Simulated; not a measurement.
Reaction (formal exchange of groups at the Si–Se bond): `C[Si](C)(F)[SeH]` + `N#CC=O` → `C[Si](C)(F)C#N` + `O=C[SeH]`

Calculated with an electronic-structure code (gas phase, PBE0-D4/def2-TZVP geometries, no zero-point term in ΔE). CCSD(T)/CBS adds triple-zeta CCSD(T) − MP2 to the extrapolated MP2 energy (def2 sets, frozen cores). DFT in def2-TZVPP. B3LYP here is the variant with VWN-RPA as its local correlation; programs differ in this. HSE06 is defined as in plane-wave codes. For Se outer-core shells are correlated without core-valence functions, which leaves a few kJ/mol of doubt a bond. Scalar relativity is left out up to krypton. Each species was taken in one conformer, which may not be the lowest.

```
             level  ΔE (kJ/mol)  difference from CCSD(T)/CBS
       LDA (SPW92)        -12.6                         -6.8
            PBE-D4        -13.1                         -7.3
         revPBE-D4        -13.3                         -7.5
           BLYP-D4        -19.0                        -13.2
         r2SCAN-D4        -15.7                         -9.9
            B97M-V        -12.8                         -7.0
           PBE0-D4         -6.4                         -0.6
          B3LYP-D4        -13.0                         -7.2
        r2SCANh-D4        -13.0                         -7.2
        r2SCAN0-D4         -9.3                         -3.5
          HSE06-D4         -6.7                         -0.9
          BHLYP-D4         -6.3                         -0.5
      CAM-B3LYP-D4        -10.8                         -5.0
           ωB97X-V         -7.5                         -1.7
           ωB97M-V         -8.2                         -2.4
            B2PLYP        -13.7                         -7.9
          PBE-QIDH         -5.3                          0.5
               PBE        -15.2                         -9.4
            revPBE        -16.5                        -10.7
              BLYP        -23.1                        -17.3
            r2SCAN        -16.1                        -10.3
              PBE0         -8.3                         -2.5
             B3LYP        -16.5                        -10.7
           r2SCANh        -13.5                         -7.7
             HSE06         -8.6                         -2.8
             BHLYP        -10.3                         -4.5
RPA@PBE/def2-TZVPP        -12.0                         -6.2
      MP2/def2-SVP          5.2                         11.0
     CCSD/def2-SVP          6.2                         12.0
  CCSD(T)/def2-SVP          4.2                         10.0
     HF/def2-TZVPP         -5.8                          0.0
    MP2/def2-TZVPP         -7.2                         -1.4
SCS-MP2/def2-TZVPP         -7.9                         -2.1
   CCSD/def2-TZVPP         -6.8                         -1.0
CCSD(T)/def2-TZVPP         -8.5                         -2.7
     HF/def2-QZVPP         -6.7                         -0.9
    MP2/def2-QZVPP         -6.0                         -0.2
      HF/CBS(def2)         -6.9                         -1.1
     MP2/CBS(def2)         -4.6                          1.2
    CCSD/CBS(def2)         -4.2                          1.6
       CCSD(T)/CBS         -5.8                            0
```

Largest T1 diagnostic among the species: 0.016.

From BLYP to BHLYP (50 % exact exchange), in def2-TZVPP and without D4, ΔE moves by +12.8 kJ/mol. At CCSD(T), def2-SVP lies +10.0 kJ/mol from the extrapolated value and def2-TZVPP −2.6 kJ/mol. The D4 term adds +3.5 kJ/mol with B3LYP and +1.9 kJ/mol with PBE0; it sums over pairs of atoms, weighted by their polarisabilities, and B3LYP, whose exchange is more repulsive, gets the larger term.

CCSD(T)/CBS has its own doubt, a few kJ/mol and more with outer-core shells, so smaller differences from it don't rank the levels.

Wall times of runs on species here (5 to 12 atoms): BLYP-D4/def2-TZVPP single point (4 runs), 0.8 to 2.6 s each on 2 to 4 threads, plus one NVIDIA H100 GPU for one of the runs; CCSD(T)/def2-SVP single point (4 runs), 0.85 to 10 s each on 2 to 4 threads, plus one NVIDIA H100 GPU for one of the runs; r2SCAN-D4/def2-TZVPP single point (4 runs), 2 to 5.5 s each on 2 to 4 threads, plus one NVIDIA H100 GPU for one of the runs; r2SCANh-D4/def2-TZVPP single point (4 runs), 2 to 6.5 s each on 2 to 4 threads, plus one NVIDIA H100 GPU for one of the runs; MP2/def2-QZVPP single point (4 runs), 4.8 to 32 s each on 2 to 4 threads, plus one NVIDIA H100 GPU for one of the runs; PBE0-D4/def2-TZVP vibrational analysis (4 runs), 27 s to 3.7 min each on 2 to 4 threads, plus one NVIDIA H100 GPU for one of the runs. They ran on various AMD EPYC and Arm Neoverse processors. The hosts and some GPUs were shared, so the times are rough. The program was a development build.
